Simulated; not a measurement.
Results of a calculation; reference values are marked as such.
All-electron atom: Tc+ in [Kr] 4d5 4f1 (not the ground configuration). Code: a radial shooting solver on a logarithmic mesh with Libxc functionals. Model: Dirac Kohn-Sham, PBE, spin-unpolarised, spherical densities, point nucleus; open shells fill j = l - 1/2 first.

Normalised radial functions P(r) = r R(r) (large component), r in bohr:

| r | 5s1/2 |
|---|---|
| 0.003048 | 0.0343 |
| 0.004198 | 0.0440 |
| 0.005781 | 0.0553 |
| 0.007897 | 0.0670 |
| 0.01088 | 0.0780 |
| 0.01498 | 0.0846 |
| 0.02063 | 0.0812 |
| 0.0284 | 0.0611 |
| 0.03912 | 0.0185 |
| 0.05387 | -0.0451 |
| 0.07418 | -0.1115 |
| 0.1022 | -0.1407 |
| 0.1407 | -0.0865 |
| 0.1922 | 0.0512 |
| 0.2647 | 0.1926 |
| 0.3645 | 0.1830 |
| 0.502 | -0.0370 |
| 0.6913 | -0.2945 |
| 0.952 | -0.2982 |
| 1.311 | 0.0446 |
| 1.805 | 0.4827 |
| 2.486 | 0.6821 |
| 3.424 | 0.5451 |
| 4.715 | 0.2601 |
| 6.442 | 0.0750 |
| 8.871 | 0.0103 |
| 12.22 | 0.0005 |
| 16.82 | 0.0000 |
| 23.17 | 0.0000 |

5s1/2 (empty): eigenvalue -14.898 eV, 4 radial nodes at r = 0.0433, 0.174, 0.481, 1.27 bohr, <r> = 2.88 bohr, 90 % of the charge inside 4.18 bohr.

Time and hardware: the calculation behind this took 0.29 s on one thread (processor not recorded).
